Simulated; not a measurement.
Geometry optimisation, DFT PBE, scalar-relativistic, plane waves, PAW.

input.yaml

```yaml
crystal:
  lattice:
    - [0.0, 5.43, 5.43]
    - [5.43, 0.0, 5.43]
    - [5.43, 5.43, 0.0]
  atoms:
    - { symbol: Si, position: [0.0, 0.0, 0.0] }
    - { symbol: Si, position: [0.125, 0.125, 0.125] }
    - { symbol: Si, position: [0.0, 0.0, 0.5] }
    - { symbol: Si, position: [0.125, 0.125, 0.625] }
    - { symbol: Si, position: [0.0, 0.5, 0.0] }
    - { symbol: Si, position: [0.125, 0.625, 0.125] }
    - { symbol: Si, position: [0.0, 0.5, 0.5] }
    - { symbol: Si, position: [0.125, 0.625, 0.625] }
    - { symbol: Si, position: [0.5, 0.0, 0.0] }
    - { symbol: Si, position: [0.625, 0.125, 0.125] }
    - { symbol: Si, position: [0.5, 0.0, 0.5] }
    - { symbol: Si, position: [0.625, 0.125, 0.625] }
    - { symbol: Si, position: [0.5, 0.5, 0.0] }
    - { symbol: Si, position: [0.625, 0.625, 0.125] }
    - { symbol: Si, position: [0.5, 0.5, 0.5] }
    - { symbol: Si, position: [0.625, 0.625, 0.625] }
    - { symbol: F, position: [0.7555907, 0.2428446, 0.7449644], spin: 1.0 }
magnetization:
  spin_polarized: true
basis:
  ecutwfc: 420.0
kpoints:
  mp_grid: { grid: [2, 2, 2] }
hamiltonian:
  xc: pbe
  pseudopotentials: { kind: paw, paw: { folder: soft_1 } }
scf:
  occupations: { method: fermi_dirac, width: 0.05 }
  lower_state_search: "off"
relax:
  f_tol: 0.08
  max_steps: 25
  adjacent_minimum: "off"
```

Run as:

```bash
$ dft run input.yaml --threads 1 --pin off --max-ram 3072MiB --backend cpu --events-out ev --progress --plain --runs-dir out
```

Problem. Where does it end, and by what steps?

Solution. The forces met the threshold. The force dipped under the threshold on the way, but the program's further checks kept it going. Limits of this set-up: coarse k mesh. After 13 steps the energy has fallen by 0.071 eV; Si12 moved furthest, 0.24 Å. Joined: Si12–F17 (2.31 → 1.89 Å).

```
step  energy less start (eV)  largest force component (eV/Å)  accepted
   0                  0.0000                           0.354       yes
   1                 -0.0220                           0.094       yes
   2                 -0.0235                           0.033       yes
   3                 -0.0239                           0.040       yes
   4                 -0.0243                           0.075       yes
   5                 -0.0271                           0.029       yes
   6                 -0.0281                           0.034       yes
   7                 -0.0304                           0.059       yes
   8                 -0.0357                           0.090       yes
   9                 -0.0577                           0.090       yes
  10                  0.0188                           0.765        no
  11                 -0.0651                           0.115       yes
  12                 -0.0707                           0.029       yes
  13                 -0.0707                           0.029       yes
```

```xyz
17
Lattice="0.0000 5.4300 5.4300 5.4300 0.0000 5.4300 5.4300 5.4300 0.0000" Properties=species:S:1:pos:R:3
Si -0.018 -0.016 -0.013
Si 1.328 1.341 1.331
Si 2.641 2.742 0.026
Si 4.031 4.112 1.397
Si 2.703 -0.010 2.705
Si 4.064 1.352 4.067
Si 5.413 2.702 2.699
Si 6.758 4.046 4.055
Si 0.023 2.741 2.645
Si 1.392 4.111 4.036
Si 2.797 5.517 2.801
Si 4.210 6.929 4.214
Si 2.695 2.701 5.415
Si 4.051 4.046 6.761
Si 5.453 5.361 5.455
Si 6.822 6.752 6.826
F 5.299 8.019 5.303
```

The run took 3 min on 1 thread of Intel(R) Xeon(R) Platinum 8488C (Sapphire Rapids), on a shared host, peak memory 0.7 GiB.
